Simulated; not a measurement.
All-electron atom: As+ in [Ar] 3d10 4s2 4p2. Calculated with a radial shooting solver on a logarithmic mesh with Libxc functionals: scalar-relativistic Kohn-Sham, LDA (Slater exchange, Perdew-Zunger correlation), spin-polarised, spherical densities, finite nucleus; open shells are filled with parallel spins first; Fermi nuclear charge, rms radius 4.0968 fm.

Normalised radial functions P(r) = r R(r), r in bohr:

```
   r/bohr * 4s up, o 4p down (the largest magnitude, 0.803, reaches the edge; | marks zero, & curves that meet)
 0.004519                             o *
 0.005931                             o  *
 0.007785                             o  *
  0.01022                             o   *
  0.01331                             |o  *
  0.01747                             |o   *
  0.02293                             |o   *
  0.03009                             | o *
   0.0395                             |  &
  0.05184                             |*  o
  0.06805                           * |    o
  0.08932                        *    |     o
   0.1172                     *       |     o
   0.1539                     *       |    o
    0.202                         *   |o
   0.2651                         o   |  *
    0.348                    o        |         *
   0.4568                  o          |            *
   0.5996                      o      |       *
    0.787                          *  |o
    1.025            *                |         o
    1.345   *                         |                  o
    1.766  *                          |                       o
    2.318        *                    |                     o
    3.042                 *           |                o
    3.993                        *    |        o
    5.241                            *|   o
    6.879                             *o
```

4s up: eigenvalue -24.192 eV, 3 radial nodes at r = 0.0585, 0.241, 0.734 bohr, <r> = 1.87 bohr, 90 % of the charge inside 2.78 bohr. 4p down (empty): eigenvalue -12.624 eV, 2 radial nodes at r = 0.216, 0.775 bohr, <r> = 2.32 bohr, 90 % of the charge inside 3.56 bohr.

Cost: the calculation behind this took 0.16 s of wall time on one thread of Arm Neoverse V2. The host was shared with other jobs, which can slow a run.
